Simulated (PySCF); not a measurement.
Ranking problems on computed properties.

Species are written as SMILES; each is one conformer at its optimised geometry, gas phase (atoms past krypton carry core potentials, spin–orbit coupling is left out). Electronic properties by PySCF.

The conformers computed, where there is a choice (atom-mapped SMILES and torsion angles):
- `[CH3:1][BH:2][AsH2:3]`: H–As3–B2–C1 -40°, H–As3–B2–C1 -138°
- `[CH:1]#[C:2][C:3]#[C:4][CH2:5][NH2:6]`: H–N6–C5–C4 180°, H–N6–C5–C4 63°
- `[H]/[N:1]=[CH:2]\[CH2:3][CH2:4][F:5]`: N1–C2–C3–C4 -125°, C2–C3–C4–F5 -175°
- `[CH:1]#[C:2][CH2:3][CH2:4][C:5]#[N:6]`: C2–C3–C4–C5 180°

Question: Rank by lowest triplet excitation (Tamm–Dancoff), lowest first (TDA CAM-B3LYP/def2-SVPD at PBE0-D3(BJ)/def2-SVP geometries).
A. `CC(C)[O][GaH2]`
B. `CB[AsH2]`
C. `F[P](F)(F)->[Au][I]`
D. `N#C[C@H]1[C@H]2C[C@@H]12`

Answer: B (3.79 eV), C (4.49 eV), A (5.03 eV), D (6.15 eV).

Q: By how much do the two ends of that ranking differ?

A: By 2.36 eV, between `N#C[C@H]1[C@H]2C[C@@H]12` and `CB[AsH2]`.

Question: Rank by smallest rotational constant, highest first (PBE0-D3(BJ)/def2-SVP).
A. `C#C/C=C/Cl`
B. `CB[AsH2]`
C. `C(N)C#CC#C`
D. `[H]/N=C\CCF`
E. `F[P](F)(F)->[Au][I]`
F. `N#C[C@H]1[C@H]2C[C@@H]12`
G. `ClC=C1C=C1`

Answer: B (3.076 GHz), F (2.582 GHz), D (2.086 GHz), G (1.909 GHz), A (1.458 GHz), C (1.264 GHz), E (0.332 GHz).

Q: By how much do the two ends of that ranking differ?

A: By 2.744 GHz, between `CB[AsH2]` and `F[P](F)(F)->[Au][I]`.

Question: Rank by HOMO–LUMO gap, lowest first (CAM-B3LYP/def2-SVPD at PBE0-D3(BJ)/def2-SVP geometries).
A. `C#CCCC#N`
B. `[AsH2]BC`
C. `[H][Ga]([H])[O]C(C)C`
D. `N#C[C@H]1[C@H]2C[C@@H]12`
E. `F[P](F)(F)->[Au][I]`
F. `C#CC#CCN`

Answer: E (7.38 eV), B (8.11 eV), F (8.65 eV), C (8.80 eV), A (10.51 eV), D (10.76 eV).

Question: Rank by dipole moment, highest first (CAM-B3LYP/def2-SVPD at PBE0-D3(BJ)/def2-SVP geometries).
A. `C#CC#CCN`
B. `F[P](F)(F)->[Au][I]`
C. `B([AsH2])C`
D. `N#C[C@H]1[C@H]2C[C@@H]12`
E. `C#CCCC#N`

Answer: D (4.84 D), B (3.81 D), E (3.59 D), A (1.91 D), C (1.05 D).

Q: By how much do the two ends of that ranking differ?

A: By 3.79 D, between `N#C[C@H]1[C@H]2C[C@@H]12` and `CB[AsH2]`.

Question: Rank by vertical ionisation energy, highest first (ΔSCF CAM-B3LYP/def2-SVPD at PBE0-D3(BJ)/def2-SVP geometries).
A. `CB[AsH2]`
B. `N#C[C@H]1[C@H]2C[C@@H]12`
C. `F[P](F)(F)->[Au][I]`
D. `C#CCCC#N`

Answer: D (10.75 eV), B (10.46 eV), A (9.39 eV), C (9.25 eV).

Q: By how much do the two ends of that ranking differ?

A: By 1.50 eV, between `C#CCCC#N` and `F[P](F)(F)->[Au][I]`.

Question: Rank by static isotropic polarisability, lowest first (CAM-B3LYP/def2-SVPD at PBE0-D3(BJ)/def2-SVP geometries).
A. `CB[AsH2]`
B. `F[P](F)(F)->[Au][I]`
C. `C#CC#CCN`
D. `[H][Ga]([H])[O]C(C)C`
E. `[C@H]12[C@@H](C2)[C@H]1C#N`

Answer: E (56.3 au), A (62.1 au), D (70.6 au), C (73.7 au), B (95.4 au).

Q: By how much do the two ends of that ranking differ?

A: By 39.1 au, between `F[P](F)(F)->[Au][I]` and `N#C[C@H]1[C@H]2C[C@@H]12`.

Wall times: PBE0-D3(BJ)/def2-SVP geometry optimisation (7 runs, 6 to 11 atoms), 7.5 to 66 s each; TDDFT CAM-B3LYP/def2-SVPD (6 runs, 6 to 14 atoms), 22 to 98 s each. They ran on one thread of various Arm Neoverse processors (where recorded). The times give a sense of scale, and aren't a controlled comparison. Some hosts were shared, so the times are rough.
